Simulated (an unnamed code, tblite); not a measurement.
Cost and result up the ladder for Cr(C6H5SMe)(CO)3 (C₁₀H₈CrO₃S) (23 atoms). Total charge 0; singlet. Geometry: PBE-D4/def2-SVP.

```xyz
23

Cr    0.887    0.516    0.220
C    -1.263   -0.144    0.197
S    -2.596    0.153   -0.926
C    -2.194   -0.916   -2.337
C    -1.069    0.838    1.221
C    -0.049    0.654    2.195
C     0.777   -0.504    2.183
C     0.614   -1.445    1.129
C    -0.409   -1.288    0.150
H    -2.961   -0.687   -3.102
H    -2.262   -1.992   -2.083
H    -1.196   -0.668   -2.747
H    -1.680    1.750    1.222
H     0.114    1.433    2.953
H     1.580   -0.626    2.921
H     1.290   -2.310    1.060
H    -0.506   -2.029   -0.653
C     2.457   -0.138   -0.445
O     3.461   -0.567   -0.864
C     1.786    2.046    0.662
O     2.359    3.021    0.955
C     0.548    1.234   -1.427
O     0.311    1.670   -2.486
```

The unnamed code on 2 threads of AMD EPYC 7R13 on a shared host and a share (18 GiB) of an NVIDIA H100 80GB HBM3; xTB runs through tblite. Times are rough, summed over both states, and most runs start from the orbitals of an earlier one. No level here is sound enough to serve as a yardstick. The other state is a doublet.

The xTB rows come from tblite. Single mean-field runs in def2-TZVP are fitted with def2-universal-jkfit. HOMO above LUMO, or a gap near zero within one spin, warns that the state may not be the lowest or that an electron is smeared out.

Run but left out: PBE-QIDH/def2-TZVP (singlet: restricted singlet, unstable in another Hartree–Fock run and untested here).

Raw xTB energies of ions are shifted by several eV.

```json
{"level": "GFN2-xTB", "functions": "78", "wall time": "–", "vertical IE (eV)": "11.81", "remarks": "–"}
{"level": "GFN1-xTB", "functions": "86", "wall time": "–", "vertical IE (eV)": "13.40", "remarks": "–"}
{"level": "PBE-D4/def2-TZVP (with forces)", "functions": "533", "wall time": "7.9 s", "vertical IE (eV)": "7.47", "remarks": "–"}
{"level": "LDA (SPW92)/def2-TZVP", "functions": "533", "wall time": "9.6 s", "vertical IE (eV)": "7.74", "remarks": "gap within one spin near zero (+1 doublet), restricted SCF unstable in HF (singlet)"}
{"level": "PBE0-D4/def2-TZVP", "functions": "533", "wall time": "10 s", "vertical IE (eV)": "7.30", "remarks": "restricted SCF unstable in HF (singlet)"}
{"level": "r2SCAN-D4/def2-TZVP (with forces)", "functions": "533", "wall time": "11 s", "vertical IE (eV)": "7.41", "remarks": "restricted SCF unstable in HF (singlet)"}
{"level": "r2SCANh-D4/def2-TZVP", "functions": "533", "wall time": "16 s", "vertical IE (eV)": "7.35", "remarks": "restricted SCF unstable in HF (singlet)"}
```
